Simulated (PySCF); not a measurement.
Identify the unknown among the candidates.

All candidates are C2H11OPSi2.

- Dipole: 0.97 D [CAM-B3LYP/def2-SVPD]
- Rotational structure: rotational constants A, B, C: 2.575, 1.060, 0.790 GHz [PBE0-D3(BJ)/def2-SVP]
- 13C NMR: chemical shifts (computed TMS as zero) by class: 61.7 (1 C), 58.8 (1 C) ppm [GIAO CAM-B3LYP/pcSseg-1]
- UV, first state: lowest singlet excitation: 6.40 eV (194 nm, f = 0.036) [TDDFT CAM-B3LYP/def2-SVPD]
- Triplet: lowest triplet excitation (Tamm–Dancoff): 5.64 eV [TDA CAM-B3LYP/def2-SVPD]
- UV, strongest line: among the 10 lowest singlet transitions: S5 at 6.93 eV (179 nm, f = 0.237) [TDDFT CAM-B3LYP/def2-SVPD]
- Valence photoelectron: vertical ionisation energy: 9.09 eV [ΔSCF CAM-B3LYP/def2-SVPD]
- NMR, other nuclei: isotropic shieldings of nuclei other than C and H, by class: 344 (1 O), 380 (1 Si), 423 (1 Si), 591 (1 P) ppm [GIAO CAM-B3LYP/pcSseg-1]
- Polarisability: 114.0 au [CAM-B3LYP/def2-SVPD]

The electronic properties come from PySCF, for the isolated species, density fitting. Levels stand in brackets. Geometry: PBE0-D3(BJ)/def2-SVP, one conformer, isolated molecule. Each NMR value is the plain mean over a class of atoms that symmetry, rotation or inversion makes alike.

Question: Which candidate is it?
A. `CCO[SiH2]P[SiH3]`
B. `CCO[Si@H]([SiH3])P`
C. `COC[Si@@H]([SiH3])P`
D. `CO[C@@H]([SiH3])[SiH2]P`

Answer: D. It is `CO[C@@H]([SiH3])[SiH2]P`. Numbering: `[CH3:1][O:2][C@@H:3]([SiH3:4])[SiH2:5][PH2:6]`. 2 carbons fall into 2 classes; from least to most shielded: methoxy carbon [C1] (61.7 ppm), sp3 carbon bound to oxygen [C3] (58.8 ppm). The other shieldings belong to: 344 ppm, ether oxygen [O2]; 380 ppm, SiH2 silicon [Si5]; 423 ppm, SiH3 silicon [Si4]; 591 ppm, three-coordinate phosphorus [P6]. The first electron is taken from the HOMO, whose largest Löwdin shares are 0.34 on the ether oxygen, 0.17 on the sp3 carbon bound to oxygen, 0.12 on the three-coordinate phosphorus and 0.10 on the SiH3 silicon. The optimised geometry has point group C1 and is an asymmetric top.

The others, at the same levels:
- `CCO[Si@H]([SiH3])P` fails: its computed 13C shifts are 63.4 (1 C), 20.0 (1 C) ppm, lowest singlet excitation is 6.09 eV (204 nm, f = 0.039) (against 6.40 eV) and lowest triplet excitation (Tamm–Dancoff) is 5.28 eV (against 5.64 eV).
- `COC[Si@@H]([SiH3])P` fails: its computed vertical ionisation energy is 9.49 eV (against 9.09 eV), static isotropic polarisability is 117.7 au (against 114.0 au) and rotational constant A is 2.116 GHz (against 2.575 GHz).
- `CCO[SiH2]P[SiH3]` fails: its computed 13C shifts are 63.1 (1 C), 18.8 (1 C) ppm, lowest singlet excitation is 6.18 eV (201 nm, f = 0.015) (against 6.40 eV) and vertical ionisation energy is 9.33 eV (against 9.09 eV).

Each candidate is one conformer, not necessarily the lowest. Dipoles, sizes and rotational constants follow the conformer. The torsions of the flexible species, by atom-mapped SMILES:
- `[CH3:1][O:2][C@@H:3]([SiH3:4])[SiH2:5][PH2:6]`: C1–O2–C3–Si4 88°, O2–C3–Si5–P6 50°, H–P6–Si5–C3 -171°, H–P6–Si5–C3 -77°
- `[CH3:1][CH2:2][O:3][Si@H:4]([SiH3:5])[PH2:6]`: C1–C2–O3–Si4 -169°, C2–O3–Si4–Si5 180°, H–P6–Si4–O3 -178°, H–P6–Si4–O3 87°
- `[CH3:1][O:2][CH2:3][Si@@H:4]([SiH3:5])[PH2:6]`: C1–O2–C3–Si4 180°, O2–C3–Si4–Si5 46°, H–P6–Si4–C3 80°, H–P6–Si4–C3 174°
- `[CH3:1][CH2:2][O:3][SiH2:4][PH:5][SiH3:6]`: C1–C2–O3–Si4 -94°, C2–O3–Si4–P5 157°, O3–Si4–P5–Si6 -31°

Wall time of the runs with 17 atoms in the input: CAM-B3LYP/pcSseg-1 NMR shielding (3 runs), 28 to 36 s each; PBE0-D3(BJ)/def2-SVP geometry optimisation (2 runs), 96 s to 4 min each; TDDFT CAM-B3LYP/def2-SVPD (4 runs), 2.6 to 4.8 min each. They ran on one thread (processor not recorded). This isn't a like-for-like benchmark.
